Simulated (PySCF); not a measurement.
Distances in Å between the heavy atoms of a computed structure (PBE0-D3(BJ)/def2-SVP; lower triangle, same order across):
```
C1    0.00
C2    1.22  0.00
Ge3   3.12  1.90  0.00
Ge4   4.43  3.48  2.42  0.00
Si5   4.59  4.08  3.88  2.38  0.00
```

Hydrogens: 1 on C1, 2 on Ge3, 2 on Ge4, 3 on Si5.

Charge 0, singlet.

(1) Read off the bonds between heavy atoms and their formal orders.

(2) Give the structure as a SMILES string.

(3) Classify the heavy atoms.

## Answers

(1) C1–C2 (triple); C2–Ge3 (single); Ge3–Ge4 (single); Ge4–Si5 (single).

(2) `C#[C][GeH2][GeH2][SiH3]`, C2H8Ge2Si. Among its features: alkyne and Si–H bond.

(3) C1: terminal alkyne carbon; C2: alkyne carbon; Ge3: germanium bonded to C, Ge and 2 H; Ge4: germanium bonded to Ge, Si and 2 H; Si5: SiH3 silicon.

The values belong to the conformer `[CH:1]#[C:2][GeH2:3][GeH2:4][SiH3:5]`: C2–Ge3–Ge4–Si5 49°.

The PBE0-D3(BJ)/def2-SVP geometry optimisation behind this (13 atoms in its input) took 89 s (wall time) on one thread of Arm Neoverse V1, with a peak memory of 0.65 GiB. The host was shared with other jobs, which can slow a run.
